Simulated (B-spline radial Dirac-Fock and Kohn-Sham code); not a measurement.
Electron momentum distribution of No³⁺: Compton profiles

System: the No³⁺ ion, 1s2 2s2 2p6 3s2 3p6 3d10 4s2 4p6 4d10 4f14 5s2 5p6 5d10 5f12 6s2 6p6 7s1 (not the ground configuration).

The computed values come from a radial B-spline solver: the impulse approximation on configuration-average Dirac-Fock orbitals. pz is in atomic units of momentum; subshell profiles are per electron, for a selection of subshells; open shells are spread over both j values by their weights.

```csv
pz,J total,J 3p3/2,J 4p3/2,J 4f5/2,J 7s1/2
0,10.23,0.0333,0.0683,0.0391,1.09
0.1,10.16,0.0333,0.0683,0.0391,1.03
0.2,9.969,0.0333,0.0683,0.0391,0.875
0.3,9.703,0.0333,0.0683,0.0391,0.664
0.4,9.411,0.0333,0.0683,0.0391,0.455
0.5,9.129,0.0333,0.0683,0.0391,0.287
0.6,8.871,0.0333,0.0683,0.0391,0.174
0.8,8.409,0.0333,0.0682,0.0391,0.0884
1,7.947,0.0333,0.0682,0.0391,0.0815
1.2,7.462,0.0333,0.0681,0.0391,0.0749
1.4,6.993,0.0333,0.0680,0.0391,0.0561
1.6,6.576,0.0333,0.0678,0.0391,0.0355
1.8,6.224,0.0333,0.0675,0.0391,0.0203
2,5.925,0.0333,0.0672,0.0391,0.0117
2.5,5.294,0.0332,0.0658,0.0390,0.00647
3,4.685,0.0331,0.0635,0.0390,0.00621
4,3.507,0.0328,0.0564,0.0389,0.00292
5,2.663,0.0323,0.0463,0.0384,0.000980
7,1.862,0.0300,0.0247,0.0354,0.000687
10,1.238,0.0240,0.00755,0.0261,0.000172
15,0.6354,0.0118,0.00519,0.0107,8.49e-05
20,0.3678,0.00435,0.00292,0.00358,2.63e-05
30,0.1516,0.00148,0.000433,0.000382,8.79e-06
40,0.07465,0.00135,0.000362,4.96e-05,4.63e-06
60,0.02509,0.000515,0.000157,1.68e-06,< 1e-6
100,0.006319,4.85e-05,1.48e-05,< 1e-6,< 1e-6
```

J(0) = 10.23. The 6p3/2 subshell gives the largest part, 14 %.

Mean momentum ⟨p⟩ by subshell (a.u.): 1s1/2 138, 2s1/2 48.9, 2p1/2 62.8, 2p3/2 46.7, 3s1/2 23.7, 3p1/2 28.1, 3p3/2 23.3, 3d3/2 28.0, 3d5/2 26.7, 4s1/2 12.7, 4p1/2 14.4, 4p3/2 12.4, 4d3/2 14.1, 4d5/2 13.5, 4f5/2 15.0, 4f7/2 14.7, 5s1/2 6.64, 5p1/2 7.17, 5p3/2 6.23, 5d3/2 6.44, 5d5/2 6.17, 5f5/2 5.36, 5f7/2 5.21, 6s1/2 2.86, 6p1/2 2.94, 6p3/2 2.39, 7s1/2 1.05.
